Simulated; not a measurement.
Results of a calculation; reference values are marked as such.
All-electron atom: Ac3+ in [Rn]. Code: a radial shooting solver on a logarithmic mesh with Libxc functionals. Model: Dirac Kohn-Sham, exchange-only PBE, spin-unpolarised, spherical densities, finite nucleus; Fermi nuclear charge, rms radius 5.6697 fm.

Unscreened Slater integrals over Kohn-Sham orbitals (cm^-1). Large and small components are both included. Empty in this configuration: 7s1/2.

integral          value
F0(6p3/2,6p3/2)   98809
F2(6p3/2,6p3/2)   54241
F0(6p3/2,6p1/2)  104040
G2(6p3/2,6p1/2)   54494
F0(6p3/2,6s1/2)  108550
G1(6p3/2,6s1/2)   65233
F0(6p3/2,5d5/2)  120540
F2(6p3/2,5d5/2)   39799
G1(6p3/2,5d5/2)   12001
G3(6p3/2,5d5/2)   11415
F0(6p3/2,7s1/2)   66087
G1(6p3/2,7s1/2)  8759.3
F0(6p1/2,6p1/2)  110640
F0(6p1/2,6s1/2)  116500
G1(6p1/2,6s1/2)   79809
F0(6p1/2,5d5/2)  132710
G3(6p1/2,5d5/2)   17303
F0(6p1/2,7s1/2)   67300
G1(6p1/2,7s1/2)  5889.1
F0(6s1/2,6s1/2)  123720
F0(6s1/2,5d5/2)  145100
G2(6s1/2,5d5/2)   27363
F0(6s1/2,7s1/2)   68369
G0(6s1/2,7s1/2)  3577.8
F0(5d5/2,5d5/2)  202590
F2(5d5/2,5d5/2)  107360
F4(5d5/2,5d5/2)   72882
F0(5d5/2,7s1/2)   71850
G2(5d5/2,7s1/2)  3413.3
F0(7s1/2,7s1/2)   55727

Time and hardware: the calculation behind this took 0.17 s of wall time on one thread (processor not recorded).
